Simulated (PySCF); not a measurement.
## CmC at ROHF-MP2

Level: ROHF-MP2. basis Cm ANO-RCC-VDZP, C ANO-RCC-VDZP; spin-free X2C with a Gaussian nucleus; PySCF 2.14.

```json
{
  "state": "2S+1 = 11, about 7.1 electrons in the 5f shell (Mulliken)",
  "bond length": "203.4 pm",
  "harmonic wavenumber": "757 cm⁻¹",
  "force constant": "3.86 mdyn/Å",
  "rotational constant Be": "0.3561 cm⁻¹",
  "anharmonicity ωexe": "2.36 cm⁻¹",
  "vibration–rotation constant αe": "0.00158 cm⁻¹"
}
```

Correlated steps freeze 35 core orbitals. Spin–orbit coupling is left out, which matters for elements this heavy, above all for dissociation energies. With d or f electrons several states lie close, and the lowest PBE0 determinant need not be the measured ground state.
